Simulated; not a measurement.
Reactions of `CC(C)OB(N)F`.

Calculated with an electronic-structure code (gas phase, PBE0-D4/def2-TZVP geometries, no zero-point term in ΔE). CCSD(T)/CBS is the MP2 limit (def2-TZVPP, def2-QZVPP) plus CCSD(T) − MP2 in def2-TZVPP, frozen cores. This one scheme is used for every species. Double bonds are as drawn, so ΔE can hold a change between cis and trans. def2 core potentials past Kr. For Ge, Nb, Ti outer-core shells are correlated without core-valence functions, which leaves a few kJ/mol of doubt a bond. Scalar relativity is left out up to krypton. Each species was taken in one conformer, which may not be the lowest.

| reaction | CCSD/CBS(def2) (eV) | MP2/CBS(def2) (eV) | CCSD(T)/CBS(def2) (eV) |
| --- | --- | --- | --- |
| `CC(C)OB(N)F` + `C#N` → `CC(C)C#N` + `NB(O)F` | -0.61 | -0.68 | -0.60 |
| `CC(C)OB(N)F` + `[OH][Ti]([OH])([OH])[OH]` → `CC(C)[O][Ti]([OH])([OH])[OH]` + `NB(O)F` | -0.06 | -0.11 | -0.10 |
| `CC(C)OB(N)F` + `[NH]=[Nb]([OH])([OH])[OH]` → `CC(C)OB(O)F` + `[NH]=[Nb]([NH2])([OH])[OH]` | -0.07 | -0.07 | -0.08 |
| `CC(C)OB(N)F` + `C[SiH2][GeH2][F]` → `C[SiH2]B(N)F` + `CC(C)[O][GeH2][F]` | 1.17 | 1.12 | 1.14 |
| `CC(C)OB(N)F` + `[SiH3]/C=C/[SiH3]` → `NB(F)/C=C/[SiH3]` + `CC(C)O[SiH3]` | 0.16 | 0.14 | 0.16 |
| `CC(C)OB(N)F` + `O[SiH](S)[SiH2][SiH3]` → `CC(C)OB(F)S` + `N[SiH](O)[SiH2][SiH3]` | 0.46 | 0.46 | 0.45 |
| `CC(C)OB(N)F` + `[CH3][Al]([F])[F]` → `NB(F)F` + `CC(C)[O][Al]([CH3])[F]` | 0.34 | 0.35 | 0.34 |

Largest T1 diagnostic: 0.024, for `[OH][Ti]([OH])([OH])[OH]`.

Wall-clock times of runs on species here (3 to 18 atoms): PBE0-D4/def2-TZVPP single point (21 runs), 0.3 to 31 s each on 2 to 4 threads, plus one NVIDIA H100 GPU for 6 of the runs; PBE0-D4/def2-TZVP vibrational analysis (16 runs), 3.6 s to 4.1 min each on 2 to 4 threads, plus one NVIDIA H100 GPU for 3 of the runs. They ran on various AMD EPYC, Arm Neoverse and Intel Xeon processors (where recorded). Some hosts and some GPUs were shared, so the times are rough. The program was a development build.
